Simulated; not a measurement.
All-electron atom: N2+ in [He] 2s2 2p1 (the NIST ground configuration). Method: non-relativistic Kohn-Sham, Wu-Cohen GGA, spin-unpolarised, spherical densities, point nucleus; computed with a radial shooting solver on a logarithmic mesh with Libxc functionals.

Normalised radial functions P(r) = r R(r), r in bohr:

```
   r/bohr * 2s, o 2p (the largest magnitude, 0.961, reaches the edge; | marks zero, & curves that meet)
  0.01454                             o  *
   0.0197                             o   *
   0.0267                             o     *
  0.03618                             o      *
  0.04904                             |o       *
  0.06646                             |o        *
  0.08936                             | o         *
   0.1211                             |   o       *
   0.1641                             |     o    *
   0.2224                             |       *o
   0.3015                             |*           o
   0.4086                     *       |                o
   0.5537            *                |                     o
   0.7444    *                        |                        o
    1.009  *                          |                        o
    1.367      *                      |                    o
    1.853               *             |             o
    2.511                       *     |      o
    3.404                           * | o
```

2s: eigenvalue -49.016 eV, 1 radial node at r = 0.317 bohr, <r> = 1.17 bohr, 90 % of the charge inside 1.83 bohr. 2p: eigenvalue -37.466 eV, 0 radial nodes, <r> = 1.14 bohr, 90 % of the charge inside 1.88 bohr.

The run behind this took 0.03 s (wall time) on one thread (processor not recorded).
